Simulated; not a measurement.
Computed with an electronic-structure code on PBE0-D4/def2-TZVP structures; ΔE is electronic, products minus reactants. CBS: MP2 limit from def2 TZ/QZ plus the TZ coupled-cluster correction, frozen cores. This one scheme is used for every species. Functionals use def2-TZVPP. HSE06 is defined as in plane-wave codes. Triplets are unrestricted, without spin–orbit coupling. Each species was taken in one conformer, which may not be the lowest.

`C=CCB(F)F` → `C=CB(F)F` + `[CH2]` (triplet)  (formal loss of a carbene)

```json
{"level": "revPBE-D4", "ΔE (kJ/mol)": "423.0", "difference from CCSD(T)/CBS": "-6.8"}
{"level": "r2SCAN0-D4", "ΔE (kJ/mol)": "404.5", "difference from CCSD(T)/CBS": "-25.3"}
{"level": "BLYP", "ΔE (kJ/mol)": "407.1", "difference from CCSD(T)/CBS": "-22.7"}
{"level": "HSE06", "ΔE (kJ/mol)": "424.6", "difference from CCSD(T)/CBS": "-5.2"}
{"level": "CAM-B3LYP", "ΔE (kJ/mol)": "422.1", "difference from CCSD(T)/CBS": "-7.7"}
{"level": "CCSD/def2-SVP", "ΔE (kJ/mol)": "404.6", "difference from CCSD(T)/CBS": "-25.2"}
{"level": "MP2/def2-TZVPP", "ΔE (kJ/mol)": "431.8", "difference from CCSD(T)/CBS": "2.0"}
{"level": "SCS-MP2/def2-TZVPP", "ΔE (kJ/mol)": "430.9", "difference from CCSD(T)/CBS": "1.1"}
{"level": "HF/def2-QZVPP", "ΔE (kJ/mol)": "279.7", "difference from CCSD(T)/CBS": "-150.1"}
{"level": "MP2/def2-QZVPP", "ΔE (kJ/mol)": "438.7", "difference from CCSD(T)/CBS": "8.9"}
{"level": "CCSD(T)/CBS", "ΔE (kJ/mol)": "429.8", "difference from CCSD(T)/CBS": "0"}
```

**Question.** What do rigid-rotor, harmonic-oscillator terms from PBE0-D4/def2-TZVP frequencies (298.15 K, 1 bar) make of the CCSD(T)/CBS value? (An estimate is asked.)

**Answer.** Computed: ΔZPE = -26.8 kJ/mol, ΔH = +409.1 kJ/mol, ΔS = 154 J/(mol·K), ΔG = +363.1 kJ/mol. Open shells count their whole term as degenerate. Modes under 50 cm⁻¹ make the entropy rough.

Largest T1 diagnostic among the species: 0.013.

Leaving LDA and LC-ωPBE aside and taking each functional with its dispersion term where it has one, the values, not all of them listed here, spread over 36.9 kJ/mol, from r2SCAN0-D4 to ωB97X-V. LDA lies +77.1 kJ/mol from PBE without D4. In def2-TZVPP, CCSD(T) changes the Hartree–Fock value by +138.5 kJ/mol (the triples alone add +10.7 kJ/mol) and MP2 changes it by +152.3 kJ/mol.

CCSD(T)/CBS has its own doubt, a few kJ/mol and more with outer-core shells, so smaller differences from it don't rank the levels.

Wall-clock times of runs on species here (3 to 11 atoms): LC-wPBE/def2-TZVPP single point (2 runs), 0.55 to 1.3 s each on 2 to 4 threads; PBE-D4/def2-TZVPP single point (3 runs), 0.5 to 2.7 s each on 2 to 4 threads; r2SCAN0-D4/def2-TZVPP single point (3 runs), 0.81 to 4.6 s each on 2 to 4 threads; CCSD(T)/def2-QZVPP single point, 5.5 s on 2 threads; PBE0-D4/def2-TZVP relaxation (3 runs), 2.4 to 33 s each on 2 to 4 threads; CCSD(T)/def2-TZVPP single point (3 runs), 1 to 84 s each on 2 to 4 threads. They ran on AMD EPYC 7R13 or AMD EPYC 9R45 (where recorded). Some hosts were shared, so the times are rough. The program was a development build.
